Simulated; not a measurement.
The numbers below are computed, except where a source is named.
All-electron atom: Au+ in [Xe] 4f14 5d10. Level of theory: scalar-relativistic Kohn-Sham, BLYP, spin-polarised, spherical densities, finite nucleus; Fermi nuclear charge, rms radius 5.4371 fm (a radial shooting solver on a logarithmic mesh with Libxc functionals).

Normalised radial functions P(r) = r R(r), r in bohr:

r,5p,5d,6s
0.001163,0.0031,0.0000,0.0288
0.001343,0.0039,0.0000,0.0319
0.001564,0.0050,0.0000,0.0353
0.001821,0.0064,0.0000,0.0390
0.002119,0.0083,0.0001,0.0429
0.002467,0.0106,0.0001,0.0470
0.002872,0.0136,0.0001,0.0511
0.003344,0.0174,0.0002,0.0552
0.003893,0.0222,0.0003,0.0591
0.004532,0.0283,0.0004,0.0626
0.005234,0.0355,0.0007,0.0652
0.006093,0.0450,0.0010,0.0671
0.007094,0.0567,0.0015,0.0676
0.008258,0.0710,0.0022,0.0663
0.009614,0.0884,0.0033,0.0626
0.01119,0.1090,0.0048,0.0561
0.01303,0.1330,0.0071,0.0462
0.01517,0.1603,0.0105,0.0327
0.01766,0.1900,0.0152,0.0154
0.02039,0.2193,0.0215,-0.0043
0.02374,0.2493,0.0306,-0.0277
0.02764,0.2750,0.0431,-0.0521
0.03217,0.2918,0.0597,-0.0753
0.03746,0.2940,0.0812,-0.0939
0.04361,0.2752,0.1081,-0.1038
0.05076,0.2294,0.1403,-0.1011
0.0591,0.1527,0.1767,-0.0826
0.0688,0.0455,0.2146,-0.0471
0.07945,-0.0775,0.2476,0.0000
0.0925,-0.2148,0.2728,0.0571
0.1077,-0.3352,0.2794,0.1100
0.1254,-0.4074,0.2580,0.1439
0.1459,-0.4010,0.2008,0.1442
0.1699,-0.2969,0.1051,0.1026
0.1978,-0.0988,-0.0234,0.0225
0.2303,0.1583,-0.1680,-0.0778
0.2681,0.4106,-0.3022,-0.1675
0.3096,0.5742,-0.3904,-0.2112
0.3604,0.6018,-0.4141,-0.1898
0.4195,0.4490,-0.3491,-0.0952
0.4884,0.1360,-0.1962,0.0497
0.5686,-0.2683,0.0240,0.2008
0.6619,-0.6684,0.2759,0.3071
0.7706,-0.9729,0.5178,0.3286
0.8971,-1.1232,0.7116,0.2494
1.044,-1.1080,0.8319,0.0828
1.206,-0.9713,0.8704,-0.1226
1.404,-0.7553,0.8397,-0.3452
1.635,-0.5258,0.7544,-0.5322
1.903,-0.3277,0.6368,-0.6549
2.215,-0.1817,0.5068,-0.7007
2.579,-0.0888,0.3801,-0.6728
3.002,-0.0376,0.2676,-0.5868
3.495,-0.0136,0.1756,-0.4658
4.069,-0.0041,0.1061,-0.3346
4.699,-0.0011,0.0601,-0.2205
5.471,-0.0002,0.0294,-0.1256
6.369,0.0000,0.0126,-0.0624
7.414,0.0000,0.0046,-0.0266
8.632,0.0000,0.0014,-0.0095

5p: eigenvalue -68.288 eV, 3 radial nodes at r = 0.0727, 0.210, 0.515 bohr, <r> = 1.07 bohr, 90 % of the charge inside 1.56 bohr. 5d: eigenvalue -15.247 eV, 2 radial nodes at r = 0.193, 0.560 bohr, <r> = 1.58 bohr, 90 % of the charge inside 2.48 bohr. 6s (empty): eigenvalue -13.313 eV, 5 radial nodes at r = 0.0198, 0.0795, 0.205, 0.465, 1.11 bohr, <r> = 2.65 bohr, 90 % of the charge inside 3.91 bohr.

Cost: the calculation behind this took 0.32 s of wall time on one thread (processor not recorded).
